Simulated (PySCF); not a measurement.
## Magnetisability: `C[N+](C)([SiH3])C1CC1`, [C5H14NSi]+, charge +1

Geometry:
```tsv
atom	x (Å)	y (Å)	z (Å)
C1	-0.890	-0.659	1.392
N2	-0.515	-0.207	0.042
C3	-1.293	-0.970	-0.949
Si4	-0.989	1.623	-0.159
C5	0.905	-0.528	-0.160
C6	1.992	0.181	0.585
C7	1.845	0.377	-0.892
H8	-0.359	-0.079	2.143
H9	-0.631	-1.710	1.524
H10	-1.961	-0.547	1.548
H11	-1.169	-2.042	-0.788
H12	-0.953	-0.732	-1.954
H13	-2.352	-0.733	-0.866
H14	-2.359	1.607	0.338
H15	-0.060	2.345	0.696
H16	-0.879	1.838	-1.594
H17	1.042	-1.594	-0.304
H18	1.741	1.001	1.238
H19	2.816	-0.413	0.952
H20	2.566	-0.077	-1.553
H21	1.493	1.337	-1.240
```

Total charge +1.

The calculation used GIAO B3LYP/pcSseg-1 magnetisability, rotational g tensor and spin-rotation constants, non-relativistic, gas phase (PySCF 2.14.0). Geometry: GFN2-xTB.

For an ion the centre-of-mass motion in the field is neglected.

Problem. What are the magnetisability and the molar susceptibility?

Solution. Isotropic -1402 × 10⁻³⁰ J/T², or -84.4 × 10⁻⁶ cm³/mol; principal values -1488, -1371, -1348 × 10⁻³⁰ J/T², anisotropy 130 × 10⁻³⁰ J/T² (root of half the summed squared differences of the principal values). The susceptibility is in cgs units.

Problem. Split it along the inertial axes a, b, c into diamagnetic and paramagnetic parts about the centre of mass, with the quadrupole moment.

Solution. 
```
axis  χ (10⁻⁶ cm³/mol)  diamagnetic (10⁻⁶ cm³/mol)  paramagnetic (10⁻⁶ cm³/mol)  summed x² of all electrons (Å²)  quadrupole Θ (D Å)
   a             -86.6                      -584.0                        497.4                            127.6               +3.03
   b             -84.1                      -781.9                        697.8                             80.9               +1.67
   c             -82.6                      -884.6                        802.0                             56.7               -4.70
```
Anisotropies 2χaa − χbb − χcc = -6.5 and 2χbb − χaa − χcc = +0.9 × 10⁻⁶ cm³/mol. Θ is traceless in Buckingham's convention.

Problem. And the rotational g tensor?

Solution. 
```tsv
axis	rotational constant (GHz)	g	nuclear part	electronic part
a	2.6814	+0.0120	0.6386	-0.6266
b	1.8666	+0.0069	0.6188	-0.6119
c	1.5907	+0.0075	0.6069	-0.5993
```
Asymmetric top; isotopes 12C, 1H, 14N, 28Si; no vibrational averaging.

Run time: the PySCF run behind this (21 atoms in its input) needed 42 s on one thread of Arm Neoverse V1, with a peak memory of 0.88 GiB. The host was shared with other jobs, which can slow a run.
